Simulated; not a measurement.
## Nudged elastic band run: C2H8AlF

input.yaml

```yaml
crystal:
  periodic: [false, false, false]
  atoms:
    - { symbol: Al, position_ang: [-0.076288, 0.0514, 0.319939] }
    - { symbol: C, position_ang: [-0.019092, 0.211131, 2.253927] }
    - { symbol: H, position_ang: [-0.927355, -0.193882, 2.737369] }
    - { symbol: H, position_ang: [0.859398, -0.303809, 2.684877] }
    - { symbol: H, position_ang: [0.061682, 1.274117, 2.551988] }
    - { symbol: F, position_ang: [1.386242, 0.17652, -0.4714] }
    - { symbol: C, position_ang: [-1.65784, 0.005642, -0.805558] }
    - { symbol: H, position_ang: [-2.524021, -0.45485, -0.294545] }
    - { symbol: H, position_ang: [-1.959153, 1.031893, -1.09208] }
    - { symbol: H, position_ang: [-1.479642, -0.545741, -1.747506] }
    - { symbol: H, position_ang: [-0.392487, -2.217724, 0.194561] }
    - { symbol: H, position_ang: [-0.022841, -2.178399, 0.873428] }
basis:
  gaussian: { orbitals: "6-31G*" }
hamiltonian:
  xc: lda
neb:
  order_check: false
  images: 5
  f_tol: 0.05
  max_iterations: 60
  final_atoms:
    - { symbol: Al, position_ang: [0.07822225, -0.67158311, -0.30866731] }
    - { symbol: C, position_ang: [-0.15986066, -0.18420026, 2.22780683] }
    - { symbol: H, position_ang: [-1.13409124, 0.32848574, 2.23282574] }
    - { symbol: H, position_ang: [0.25429966, -0.23671761, 3.24882258] }
    - { symbol: H, position_ang: [0.57183993, 0.38390346, 1.61639204] }
    - { symbol: F, position_ang: [1.35618053, 0.39920796, -0.42123231] }
    - { symbol: C, position_ang: [-1.70477351, -0.02592789, -0.70071229] }
    - { symbol: H, position_ang: [-2.47768144, -0.67044618, -0.2411705] }
    - { symbol: H, position_ang: [-1.86152082, 1.00946313, -0.34589712] }
    - { symbol: H, position_ang: [-1.89134461, -0.02545426, -1.79210554] }
    - { symbol: H, position_ang: [0.5000176, -2.21472539, -0.20358513] }
    - { symbol: H, position_ang: [-0.28268468, -1.2357076, 1.89252301] }
  initial_path:
    images:
      - { positions_ang: [[-0.076288, 0.0514, 0.319939], [-0.019092, 0.211131, 2.253927], [-0.927355, -0.193882, 2.737369], [0.859398, -0.303809, 2.684877], [0.061682, 1.274117, 2.551988], [1.386242, 0.17652, -0.4714], [-1.65784, 0.005642, -0.805558], [-2.524021, -0.45485, -0.294545], [-1.959153, 1.031893, -1.09208], [-1.479642, -0.545741, -1.747506], [-0.392487, -2.217724, 0.194561], [-0.022841, -2.178399, 0.873428]] }
      - { positions_ang: [[-0.05066852, 0.02517054, 0.20974026], [-0.00783162, 0.1545609, 2.27204538], [-0.94743334, -0.20925697, 2.72271016], [0.83050696, -0.42622596, 2.68840027], [0.12968694, 1.20549369, 2.58365833], [1.4103956, 0.09213039, -0.60208631], [-1.67561379, -0.00560297, -0.86559271], [-2.44441112, -0.6172177, -0.4382917], [-2.07241357, 0.97799228, -0.96243985], [-1.49152524, -0.36814946, -1.85770451], [-0.34925893, -2.06313224, 0.33933224], [-0.08283036, -1.90946447, 1.11522843]] }
      - { positions_ang: [[-0.02504905, -0.00105892, 0.09954153], [0.00342877, 0.0979908, 2.29016376], [-0.96751169, -0.22463195, 2.70805133], [0.80161592, -0.54864292, 2.69192354], [0.19769188, 1.13687038, 2.61532865], [1.4345492, 0.00774077, -0.73277262], [-1.69338759, -0.01684794, -0.92562741], [-2.36480123, -0.77958541, -0.58203839], [-2.18567414, 0.92409156, -0.83279969], [-1.50340848, -0.19055792, -1.96790302], [-0.30603086, -1.90854049, 0.48410348], [-0.14281973, -1.64052994, 1.35702885]] }
      - { positions_ang: [[0.00057043, -0.02728839, -0.01065721], [0.01468915, 0.0414207, 2.30828214], [-0.98759003, -0.24000692, 2.69339249], [0.77272487, -0.67105989, 2.69544681], [0.26569682, 1.06824707, 2.64699898], [1.4587028, -0.07664884, -0.86345893], [-1.71116138, -0.02809292, -0.98566212], [-2.28519135, -0.94195311, -0.72578509], [-2.29893471, 0.87019083, -0.70315954], [-1.51529172, -0.01296638, -2.07810154], [-0.26280279, -1.75394873, 0.62887471], [-0.20280909, -1.37159541, 1.59882928]] }
      - { positions_ang: [[0.02645437, -0.24205329, -0.10999391], [-0.04349412, -0.03378629, 2.28145704], [-1.03642377, -0.05050937, 2.53987024], [0.59991647, -0.52627913, 2.8799054], [0.36774452, 0.84013253, 2.30346333], [1.42452871, 0.08197009, -0.71605005], [-1.70903209, -0.02737124, -0.89067884], [-2.34935471, -0.8514508, -0.56424689], [-2.15313008, 0.91661493, -0.58407206], [-1.64064268, -0.01712901, -1.98276954], [-0.00852933, -1.90754095, 0.3513881], [-0.22943429, -1.32629948, 1.69672719]] }
      - { positions_ang: [[0.05233831, -0.4568182, -0.20933061], [-0.10167739, -0.10899328, 2.25463193], [-1.0852575, 0.13898819, 2.38634799], [0.42710807, -0.38149837, 3.06436399], [0.46979223, 0.612018, 1.95992769], [1.39035462, 0.24058903, -0.56864118], [-1.7069028, -0.02664957, -0.79569556], [-2.41351808, -0.76094849, -0.4027087], [-2.00732545, 0.96303903, -0.46498459], [-1.76599365, -0.02129163, -1.88743754], [0.24574413, -2.06113317, 0.07390148], [-0.25605949, -1.28100354, 1.7946251]] }
      - { positions_ang: [[0.07822225, -0.67158311, -0.30866731], [-0.15986066, -0.18420026, 2.22780683], [-1.13409124, 0.32848574, 2.23282574], [0.25429966, -0.23671761, 3.24882258], [0.57183993, 0.38390346, 1.61639204], [1.35618053, 0.39920796, -0.42123231], [-1.70477351, -0.02592789, -0.70071229], [-2.47768144, -0.67044618, -0.2411705], [-1.86152082, 1.00946313, -0.34589712], [-1.89134461, -0.02545426, -1.79210554], [0.5000176, -2.21472539, -0.20358513], [-0.28268468, -1.2357076, 1.89252301]] }
```

Run as:

```bash
$ dft run input.yaml --threads 1 --pin off --max-ram 2048MiB --backend cpu --events-out ev --progress --plain --runs-dir out
```

Output, in part (warnings, iteration lines, the closing report on the highest movable image, with atoms numbered from 0):

```
NEB end point (image 0): max|allowed force component| = 2.085e-2 eV/Å (the criterion of neb.relax_end_points is 1.000e-2)
NEB end point (image 6): max|allowed force component| = 1.597e-2 eV/Å (the criterion of neb.relax_end_points is 1.000e-2)
NEB iter   1: max|band force component| = 7.192e0 eV/Å  barrier→ = 2.8790 eV  barrier← = 3.2878 eV  Δτ_max = 0.2000 Å  (180 SCF iters)
NEB iter   2: max|band force component| = 2.482e0 eV/Å  barrier→ = 1.1114 eV  barrier← = 1.5202 eV  Δτ_max = 0.2000 Å  (134 SCF iters)
NEB iter   3: max|band force component| = 1.325e0 eV/Å  barrier→ = 0.8957 eV  barrier← = 1.3045 eV  Δτ_max = 0.1986 Å  (138 SCF iters)
NEB iter   4: max|band force component| = 1.370e0 eV/Å  barrier→ = 1.0039 eV  barrier← = 1.4127 eV  Δτ_max = 0.1005 Å  (143 SCF iters)
NEB iter   5: max|band force component| = 3.722e-1 eV/Å  barrier→ = 0.9236 eV  barrier← = 1.3324 eV  CI = image 3  Δτ_max = 0.1493 Å  (133 SCF iters)
NEB iter   6: max|band force component| = 2.028e-1 eV/Å  barrier→ = 0.9082 eV  barrier← = 1.3170 eV  CI = image 3  Δτ_max = 0.0633 Å  (130 SCF iters)
NEB iter   7: max|band force component| = 1.819e-1 eV/Å  barrier→ = 0.9094 eV  barrier← = 1.3181 eV  CI = image 3  Δτ_max = 0.0330 Å  (134 SCF iters)
NEB iter   8: max|band force component| = 8.758e-2 eV/Å  barrier→ = 0.9047 eV  barrier← = 1.3135 eV  CI = image 3  Δτ_max = 0.0998 Å  (136 SCF iters)
NEB iter   9: max|band force component| = 3.214e-2 eV/Å  barrier→ = 0.9004 eV  barrier← = 1.3092 eV  CI = image 3  Δτ_max = 0.1154 Å  (132 SCF iters)
NEB iter  10: max|band force component| = 1.694e-1 eV/Å  barrier→ = 0.8986 eV  barrier← = 1.3074 eV  CI = image 3  Δτ_max = 0.0581 Å  (26 SCF iters)
NEB iter  11: max|band force component| = 2.236e-1 eV/Å  barrier→ = 0.8975 eV  barrier← = 1.3062 eV  CI = image 3  Δτ_max = 0.1154 Å  (132 SCF iters)
NEB iter  12: max|band force component| = 1.618e-1 eV/Å  barrier→ = 0.8964 eV  barrier← = 1.3052 eV  CI = image 3  Δτ_max = 0.1026 Å  (132 SCF iters)
NEB iter  13: max|band force component| = 2.068e-1 eV/Å  barrier→ = 0.8956 eV  barrier← = 1.3044 eV  CI = image 3  Δτ_max = 0.0496 Å  (133 SCF iters)
NEB iter  14: max|band force component| = 7.154e-2 eV/Å  barrier→ = 0.8954 eV  barrier← = 1.3042 eV  CI = image 3  Δτ_max = 0.0209 Å  (138 SCF iters)
NEB iter  15: max|band force component| = 1.131e-2 eV/Å  barrier→ = 0.8954 eV  barrier← = 1.3041 eV  CI = image 3  Δτ_max = 0.0000 Å  (263 SCF iters)
Total energy: -11450.49861119 eV, -420.7980625344 hartree
Atom 0 at    -0.023149    -0.317884     0.064065 Å, force     0.000736    -0.000571    -0.000167 eV/Å
Atom 1 at    -0.124909    -0.117664     2.135409 Å, force     0.002148    -0.000302     0.004864 eV/Å
Atom 2 at    -1.182572    -0.067522     2.448952 Å, force    -0.000570     0.000203    -0.000995 eV/Å
Atom 3 at     0.457422    -0.608039     2.938446 Å, force    -0.000700     0.000348    -0.001100 eV/Å
Atom 4 at     0.285329     0.915191     2.096909 Å, force    -0.000779     0.000154    -0.001131 eV/Å
Atom 5 at     1.436485     0.248659    -0.487537 Å, force     0.001050     0.000563    -0.000587 eV/Å
Atom 6 at    -1.705931     0.004468    -0.820380 Å, force    -0.004212     0.003358     0.003549 eV/Å
Atom 7 at    -2.514906    -0.589751    -0.358144 Å, force     0.001093    -0.000196    -0.001222 eV/Å
Atom 8 at    -1.989723     1.070852    -0.754247 Å, force     0.001233    -0.001662    -0.000902 eV/Å
Atom 9 at    -1.659122    -0.261498    -1.891102 Å, force     0.000445    -0.001157    -0.001327 eV/Å
Atom 10 at     0.171904    -2.031696     0.486111 Å, force    -0.000082    -0.000037    -0.000260 eV/Å
Atom 11 at     0.097774    -1.388817     1.346518 Å, force    -0.000362    -0.000701    -0.000721 eV/Å
Dipole moment:    -0.347923    -0.027843     0.330287 e Å
```

The run converged. The band force fell under the threshold earlier too, but the program's further tests of the path sent the band on. A vibrational analysis at the climbing image gives one clearly imaginary mode, 1138i cm⁻¹: a first-order saddle point. The orbitals stay closed-shell, which can raise the energy where a bond breaks towards radicals; this wasn't checked here.

Final band (atoms are numbered from 1 in the order of the input):

```
image  path coordinate (Å)  energy (eV)  Al1–C2 (Å)  H11–H12 (Å)  Al1–H11 (Å)
    0                 0.00         0.00        1.94         0.77         2.29
    1                 0.66         0.02        1.94         0.77         2.32
    2                 1.32         0.23        1.95         0.80         2.11
    3                 1.98         0.90        2.08         1.08         1.78
    4                 2.65        -0.09        2.43         1.71         1.62
    5                 3.32        -0.38        2.60         2.19         1.60
    6                 3.98        -0.41        2.59         2.44         1.60
```

Time of the run: 2.1 min on 1 thread of Arm Neoverse V2 (shared host), peak memory 0.12 GiB.
